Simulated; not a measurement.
These are frozen-core CCSDTQ/cc-pVDZ // B3LYP-D3(BJ)/def2-TZVP run with values and carry that method's errors.

Input:
```yaml
crystal:
  periodic: [false, false, false]
  atoms:
    - { symbol: B, position_ang: [0.860742, -0.000004, -0.000003] }
    - { symbol: Cl, position_ang: [-0.860742, 0.000004, 0.000003] }
basis:
  gaussian: { orbitals: cc-pVDZ }
correlation:
  method: ccsdtq
```

Output:

```
WARN dft: RAYON_NUM_THREADS=2 ignored (pool sized by the plan → 2); use --threads N
Functional definition: HF
585 factors; integrals over basis functions are off by at most 2.2e-7 eV
mean field evaluation 1: about -13173.5670 eV, gradient 1.0e1 eV
mean field evaluation 2: about -13173.5691 eV, gradient 1.0e1 eV
mean field evaluation 4: about -13174.0243 eV, gradient 1.3e0 eV
mean field evaluation 8: about -13174.0388 eV, gradient 6.3e-4 eV
mean field evaluation 16: about -13174.0388 eV, gradient 1.4e-6 eV
mean field -13174.03880775 eV, -484.1369965005 hartree, gradient 1.4e-6 eV, S^2 0.000000; 0 other end points of the search recorded, 0 dependent functions left out; unrestricted orbitals would lower it
6 core orbitals not correlated
reference -13174.03880775 eV, -484.1369965005 hartree; 5, 5 occupied and 21, 21 virtual orbitals, 585 factors
second order -5.33883855 eV of doubles, -0.00000000 eV of singles
cycle   1  -5.80796825 eV  change   -4.7e-1 eV  update   8.8e-2
cycle   2  -6.15258762 eV  change   -3.4e-1 eV  update   4.6e-2
cycle   3  -6.34828751 eV  change   -2.0e-1 eV  update   3.1e-2
cycle   4  -6.32372674 eV  change    2.5e-2 eV  update   8.4e-3
cycle   5  -6.32805821 eV  change   -4.3e-3 eV  update   5.6e-3
cycle   6  -6.33243564 eV  change   -4.4e-3 eV  update   3.0e-3
cycle   7  -6.33148750 eV  change    9.5e-4 eV  update   9.7e-4
cycle   8  -6.33096652 eV  change    5.2e-4 eV  update   4.5e-4
cycle   9  -6.33122355 eV  change   -2.6e-4 eV  update   2.4e-4
cycle  10  -6.33130788 eV  change   -8.4e-5 eV  update   7.4e-5
cycle  11  -6.33130487 eV  change    3.0e-6 eV  update   2.3e-5
cycle  12  -6.33131674 eV  change   -1.2e-5 eV  update   1.1e-5
cycle  13  -6.33131394 eV  change    2.8e-6 eV  update   4.5e-6
cycle  14  -6.33131297 eV  change    9.7e-7 eV  update   7.8e-7
Total energy: -13180.37012071 eV, -484.3696679605 hartree
```
